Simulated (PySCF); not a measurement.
**Ionisation energy of Po⁶⁸⁺ by level of theory**

Po⁶⁸⁺ [Ne] 3s2 3p4 (3P) → Po⁶⁹⁺ [Ne] 3s2 3p3 (4S), as a difference of total energies. Computed with PySCF 2.14 in an uncontracted even-tempered set (17 s from 20 bohr⁻², ratio 2.5; 13 p from 26 bohr⁻², ratio 2.5; 4 d from 110 bohr⁻², ratio 2.7; 4 f from 160 bohr⁻², ratio 2.7), with scalar relativity by spin-free X2C-1e. Correlated levels: outer shells: 1s2 frozen; virtual orbitals above 40 to 60 times the deepest correlated orbital energy dropped. The calculations carry no spin-orbit coupling.

```tsv
method	ionisation energy (eV)
UHF	8283.7
MP2 (outer shells)	8284.9
SCS-MP2 (outer shells)	8284.9
CCSD (outer shells)	8284.9
CCSD(T) (outer shells)	8284.9
```

Spin-orbit coupling is strong in these open shells (close to jj coupling). The scalar numbers leave it out and a first-order estimate fails, so it can dominate the gap to the real levels.

The ground level that NIST lists for one species does not belong to the high-spin term computed here, so part of any gap is the choice of state.

Breit and QED terms and the two-electron picture change are absent.

For comparison: 8100 ± 50 eV (theoretical estimate listed by NIST; NIST Atomic Spectra Database, ionization energies).
